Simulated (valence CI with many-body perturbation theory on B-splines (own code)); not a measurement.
**Lr89+: electric-dipole lines**

Computed by relativistic CI+MBPT: four valence electrons over a frozen Dirac-Fock core [Ne], a basis of 11 s, 11 p, 9 d, 7 f, 5 g, 2 h, 1 i functions for each j, with the one-electron correlation potential Σ1 (screened to all orders), the two-electron term Σ2, the three-electron term Σ3, Breit, model QED; selected single and double excitations, second order for the rest (own B-spline code, finite nucleus).

The last digits are not significant, and no measured levels were compared; by estimate large intervals hold to a few tenths of a per cent, small ones and those within an open d or f shell to about a per cent.

Lines 101 to 150 of 274 in falling wavelength, among levels below 4969.5 eV, chosen from the strongest by gf and those to the six lowest levels. Wavelengths and rates use the calculated energies. Electric multipoles are in the length gauge, E1 and E2 with the static RPA response of the core. Weak lines are less certain than strong ones. Lines between different terms over intervals too small for the method are left out, as are lines whose strength nearly cancels. The highest levels of a list are the least certain.

Levels are named by their leading jj configuration (3d3/2^4 stands for four electrons in 3d with j = 3/2), which in mixed levels can hold well under half, so a name can repeat and another be missing. Letters in brackets count levels of one name in rising energy.

```tsv
λ vac (nm)	Upper	Lower	A (s⁻¹)	S (a.u.) with core polarisation	S without
1.663	(3s 3p1/2 3p3/2 3d5/2) J=2 [c]	(3s 3p1/2 3p3/2^2) J=2 [b]	6.22e+11	7.07e-03	7.13e-03
1.662	(3s 3p1/2 3p3/2 3d5/2) J=1 [b]	(3s 3p1/2 3p3/2^2) J=0	1.11e+12	7.56e-03	7.63e-03
1.658	(3s 3p1/2 3p3/2 3d5/2) J=3 [d]	(3s 3p1/2 3p3/2^2) J=2 [b]	1.95e+12	3.07e-02	3.10e-02
1.656	(3s^2 3p3/2 3d5/2) J=3	(3s^2 3p3/2^2) J=2	3.31e+12	5.20e-02	5.24e-02
1.648	(3s 3p1/2 3p3/2 3d5/2) J=4 [c]	(3s 3p1/2 3p3/2^2) J=3	1.63e+12	3.25e-02	3.27e-02
1.647	(3s^2 3d3/2 3d5/2) J=4	(3s^2 3p3/2 3d3/2) J=3	1.82e+12	3.62e-02	3.65e-02
1.633	(3s 3p1/2 3p3/2 3d5/2) J=3 [b]	(3s 3p1/2 3p3/2^2) J=2 [a]	2.51e+11	3.78e-03	3.82e-03
1.626	(3s 3p1/2^2 3d5/2) J=2	(3s 3p1/2^2 3p3/2) J=2	2.47e+11	2.62e-03	2.64e-03
1.617	(3s^2 3p3/2 3d5/2) J=1	(3s^2 3p3/2^2) J=2	2.42e+11	1.52e-03	1.53e-03
1.597	(3s 3p1/2 3p3/2 3d5/2) J=3 [d]	(3s 3p1/2 3p3/2^2) J=3	1.45e+11	2.03e-03	2.05e-03
1.590	(3s 3p1/2 3p3/2 3d5/2) J=3 [c]	(3s 3p1/2 3p3/2^2) J=2 [a]	3.05e+11	4.23e-03	4.27e-03
0.7963	(3s^2 3p3/2^2) J=2	(3s^2 3p1/2 3d3/2) J=2	6.62e+09	8.25e-06	8.34e-06
0.7935	(3s^2 3p3/2^2) J=2	(3s 3p1/2^2 3p3/2) J=1	5.70e+10	7.02e-05	7.09e-05
0.7781	(3s^2 3p3/2^2) J=0	(3s 3p1/2^2 3p3/2) J=1	5.15e+10	1.20e-05	1.21e-05
0.7775	(3s^2 3p3/2^2) J=2	(3s 3p1/2^2 3p3/2) J=2	1.91e+10	2.21e-05	2.23e-05
0.5826	(3s 3p1/2 3p3/2 3d3/2) J=2 [a]	(3s^2 3p1/2 3d3/2) J=2	1.02e+12	4.97e-04	5.02e-04
0.5816	(3s 3p1/2 3p3/2^2) J=2 [a]	(3s^2 3p1/2 3p3/2) J=2	1.78e+11	8.66e-05	8.77e-05
0.5811	(3s 3p1/2 3p3/2 3d3/2) J=2 [a]	(3s 3p1/2^2 3p3/2) J=1	8.78e+11	4.25e-04	4.29e-04
0.5806	(3s 3p1/2 3p3/2 3d5/2) J=2 [a]	(3s^2 3p1/2 3d5/2) J=2	5.94e+12	2.87e-03	2.90e-03
0.5798	(3s 3p1/2 3p3/2 3d3/2) J=1 [a]	(3s^2 3p1/2 3d3/2) J=2	5.85e+11	1.69e-04	1.71e-04
0.5791	(3s 3p1/2 3p3/2 3d3/2) J=0	(3s 3p1/2^2 3p3/2) J=1	3.76e+11	3.60e-05	3.64e-05
0.5783	(3s 3p1/2 3p3/2 3d3/2) J=1 [a]	(3s 3p1/2^2 3p3/2) J=1	5.96e+08	1.71e-07	1.72e-07
0.5782	(3s 3p1/2 3p3/2^2) J=2 [a]	(3s^2 3p1/2 3p3/2) J=1	1.10e+13	5.26e-03	5.31e-03
0.5776	(3s 3p1/2 3p3/2 3d3/2) J=2 [d]	(3s^2 3p1/2 3d3/2) J=1	5.74e+12	2.73e-03	2.76e-03
0.5774	(3s 3p1/2 3p3/2 3d3/2) J=3 [a]	(3s^2 3p1/2 3d3/2) J=2	6.73e+11	4.47e-04	4.52e-04
0.5749	(3s 3p1/2 3d3/2^2) J=2 [a]	(3s 3p1/2^2 3d3/2) J=2	1.82e+12	8.55e-04	8.64e-04
0.5738	(3s 3p1/2 3p3/2 3d5/2) J=3 [b]	(3s^2 3p1/2 3d5/2) J=3	5.62e+12	3.67e-03	3.71e-03
0.5733	(3s 3p1/2 3p3/2^2) J=3	(3s^2 3p1/2 3p3/2) J=2	7.62e+12	4.96e-03	5.01e-03
0.5725	(3s 3p1/2 3p3/2 3d3/2) J=2 [a]	(3s 3p1/2^2 3p3/2) J=2	5.00e+10	2.32e-05	2.32e-05
0.5719	(3s 3p1/2 3p3/2 3d5/2) J=4 [b]	(3s^2 3p1/2 3d5/2) J=3	3.76e+12	3.13e-03	3.16e-03
0.5704	(3s 3p1/2 3p3/2 3d5/2) J=2 [b]	(3s^2 3p1/2 3d5/2) J=3	7.37e+12	3.37e-03	3.41e-03
0.5698	(3s 3p1/2 3p3/2 3d3/2) J=1 [a]	(3s 3p1/2^2 3p3/2) J=2	9.14e+11	2.51e-04	2.53e-04
0.5697	(3s 3p1/2 3p3/2 3d3/2) J=2 [b]	(3s^2 3p1/2 3d3/2) J=2	9.41e+11	4.29e-04	4.34e-04
0.5694	(3s 3p1/2 3p3/2 3d3/2) J=2 [e]	(3s^2 3p1/2 3d3/2) J=1	2.32e+13	1.06e-02	1.07e-02
0.5684	(3s 3p1/2 3p3/2 3d5/2) J=3 [c]	(3s^2 3p1/2 3d5/2) J=3	2.43e+12	1.54e-03	1.56e-03
0.5683	(3s 3p1/2 3p3/2 3d3/2) J=2 [b]	(3s 3p1/2^2 3p3/2) J=1	1.33e+13	6.04e-03	6.10e-03
0.5675	(3s 3p1/2 3p3/2 3d5/2) J=4 [c]	(3s^2 3p1/2 3d5/2) J=3	1.70e+13	1.38e-02	1.39e-02
0.5675	(3s 3p1/2 3p3/2 3d3/2) J=3 [a]	(3s 3p1/2^2 3p3/2) J=2	1.05e+12	6.61e-04	6.69e-04
0.5674	(3s 3p1/2 3p3/2 3d3/2) J=1 [d]	(3s^2 3p1/2 3d3/2) J=1	8.22e+12	2.22e-03	2.24e-03
0.5673	(3s 3p1/2 3p3/2 3d5/2) J=3 [c]	(3s^2 3p1/2 3d5/2) J=2	2.82e+13	1.78e-02	1.79e-02
0.5673	(3s 3p1/2 3p3/2^2) J=0	(3s^2 3p1/2 3p3/2) J=1	1.06e+13	9.59e-04	9.68e-04
0.5660	(3s^2 3d3/2^2) J=0 [a]	(3s^2 3p1/2 3d3/2) J=1	1.86e+13	1.67e-03	1.68e-03
0.5658	(3s 3p1/2 3p3/2^2) J=2 [b]	(3s^2 3p1/2 3p3/2) J=2	1.91e+13	8.53e-03	8.62e-03
0.5656	(3s 3p1/2 3p3/2 3d3/2) J=2 [c]	(3s^2 3p1/2 3d3/2) J=2	1.52e+13	6.78e-03	6.85e-03
0.5654	(3s 3p1/2 3p3/2 3d5/2) J=1 [b]	(3s^2 3p1/2 3d5/2) J=2	1.26e+13	3.38e-03	3.41e-03
0.5647	(3s 3p1/2^2 3p3/2) J=1	(3s^2 3p1/2^2) J=0	8.35e+12	2.23e-03	2.25e-03
0.5644	(3s 3p1/2 3p3/2^2) J=1 [a]	(3s^2 3p1/2 3p3/2) J=2	5.21e+10	1.39e-05	1.41e-05
0.5641	(3s 3p1/2 3p3/2 3d3/2) J=2 [c]	(3s 3p1/2^2 3p3/2) J=1	3.51e+12	1.55e-03	1.57e-03
0.5632	(3p1/2^2 3p3/2 3d3/2) J=1	(3s 3p1/2^2 3d3/2) J=2	6.67e+12	1.76e-03	1.78e-03
0.5626	(3s 3p1/2 3p3/2^2) J=2 [b]	(3s^2 3p1/2 3p3/2) J=1	3.70e+12	1.63e-03	1.65e-03
```

Timing: the run behind this took 2.9 min (wall time) on one thread of Arm Neoverse V2. The host was shared, so the time is rough.
